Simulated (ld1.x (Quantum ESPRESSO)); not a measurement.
## polonium: one change to a TM potential, before and after

* Element: Po (Z = 84)
* Generator: ld1.x (Quantum ESPRESSO) 7.5
* Type: norm-conserving Troullier–Martins (Kleinman–Bylander form)
* Functional: PBE
* Relativity: fully relativistic
* Frozen core: [Xe] 4f14
* Valence charge: 16
* Reference configuration: 5d10 6s2 6p3 (charge +1)
* Partial waves: 6s (bound): rc 1.45 bohr; 6p (bound): rc 1.95 bohr; 5d (bound): rc 1.55 bohr
* Local potential: all-electron potential smoothed inside 1.40 bohr (lloc = -2)
* Core correction: none

Open shells are filled in proportion to 2j + 1 (rel_dist='average').

Change: wave 5d (bound): rc 1.55 bohr becomes 5d (bound): rc 1.04 bohr.

Cutoffs: the cutoffs (Ry, on a coarse ladder) from which the occupation-weighted sum of valence levels, in a spherical-Bessel basis at the reference potential, stays within 10 and 1 mRy of its value at 400 Ry; they do not see the model core or the augmentation charge, which bear on the density cutoff. Errors are all-electron minus pseudo energies relative to the spin-unpolarised reference configuration.

How do hardness, ghosts and transferability respond?

The potential gets harder (70 Ry and 160 Ry → 100 Ry and 180 Ry); both files keep a bound ghost (p, s); the errors of the 7 common tests hardly move. A smaller radius makes the pseudo-wave follow the all-electron one further in, where it bends more sharply, so more plane waves are needed.

| quantity | base | changed |
| --- | --- | --- |
| cutoff, loose | 70 Ry | 100 Ry |
| cutoff, tight | 160 Ry | 180 Ry |
| bound ghosts | s, p3/2 | s, p3/2 |
| error for 5d10 6s2 6p4, meV [ΔE -9.39 eV] | +9.7 | +9.8 |
| error for 5d10 6s2 6p2, meV [ΔE 17.20 eV] | +13 | +13 |
| error for 5d10 6s2 6p1, meV [ΔE 42.94 eV] | +42 | +42 |
| error for 5d10 6s0 6p6, meV [ΔE 13.26 eV] | -22 | -21 |
| error for 5d10 6s1 6p5, meV [ΔE 1.78 eV] | -7.1 | -6.3 |
| error for 5d10 6s1 6p4, meV [ΔE 11.86 eV] | +6.1 | +6.8 |
| error for 5d10 6s2 6p4.3, meV [ΔE -10.82 eV] | +15 | +15 |
| s: phases at 2.15 bohr within 0.05 rad from the reference energy up to (Ry; the scan ends near 5) | 4.3 | 4.3 |
| p1/2: phases at 2.15 bohr within 0.05 rad from the reference energy up to (Ry; the scan ends near 5) | 0.3 | 0.3 |
| p3/2: phases at 2.15 bohr within 0.05 rad from the reference energy up to (Ry; the scan ends near 5) | -0.5 | -0.5 |
| d3/2: phases at 2.15 bohr within 0.05 rad from the reference energy up to (Ry; the scan ends near 5) | to the end of the scan | to the end of the scan |
| d5/2: phases at 2.15 bohr within 0.05 rad from the reference energy up to (Ry; the scan ends near 5) | to the end of the scan | to the end of the scan |

 A true bound ghost makes a file unfit for plane-wave use even where its test errors are small: the radial tests pick states by their node count and pass the ghost by.

The phases are scanned on a grid, which can step over a narrow ghost, so a range of agreement may be shorter than given.

Timing: of two timed runs behind this, the shorter took 3.2 s of wall time and the longer 3.4 s, on one thread (processor not recorded).
